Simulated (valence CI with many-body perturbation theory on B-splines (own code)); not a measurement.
Questions on Fr23+

Level of theory: relativistic CI+MBPT: four valence electrons over a frozen Dirac-Fock core [Kr] 4d10 4f14, a basis of 9 s, 9 p, 8 d, 6 f, 3 g, 1 h functions for each j, with the one-electron correlation potential Σ1 (screened to all orders), the two-electron term Σ2, the three-electron term Σ3, Breit, model QED; selected single and double excitations, second order for the rest, scaled by the run's own slope (own B-spline code, finite nucleus).

No measured spectrum was set against this ion. As an estimate, levels hold to about 250 cm⁻¹ or 0.2 % of their energy and the worst to 1 %, as in measured heavy ions of charge 2 to 7. The list stops below the first excitations out of the core.

Levels are named by their leading jj configuration (3d3/2^4 stands for four electrons in 3d with j = 3/2), which in mixed levels can hold well under half, so a name can repeat and another be missing.

Rates and lifetimes use the calculated energies. Strong lines usually hold to 10 to 20 %, long lifetimes can be off by a factor of two.

Problem. What is the ground level?

Solution. (5s^2 5p1/2^2) J=0, composition 70 % 5s2.5p2 3P + 29 % 5s2.5p2 1S.

Problem. What is the ionisation energy?

Solution. 674.91 eV; NIST lists 690 ± 30 eV (theoretical).

Problem. Where does the other parity begin?

Solution. At (5s 5p1/2^2 5p3/2) J=2, 799350 cm⁻¹.

Problem. How well does LS coupling describe the low levels?

Solution. Among the lowest 6 levels the leading LS term, summed over configurations, holds 69 % on average. For single configurations the figures are 68 % in LS and 99 % in jj coupling. Terms mix most in the J = 2 level at 799350 cm⁻¹, where the leading one holds 45 %.

Problem. Name the longest-lived excited levels whose lifetime is computed, and their main decay.

Solution. (5s^2 5p1/2 5p3/2) J=2 at 371000 cm⁻¹ lives 24.6 μs, mostly by E2 to (5s^2 5p1/2^2) J=0; (5s^2 5p1/2 5p3/2) J=1 at 352360 cm⁻¹ lives 1.86 μs, mostly by M1 to (5s^2 5p1/2^2) J=0; (5s^2 5p3/2^2) J=2 at 738030 cm⁻¹ lives 970 ns, mostly by M1 to (5s^2 5p1/2 5p3/2) J=1.

Cost: the calculation behind this took 61 s of wall time on one thread of Intel Xeon 6975P-C (Granite Rapids). The host was shared with other jobs.
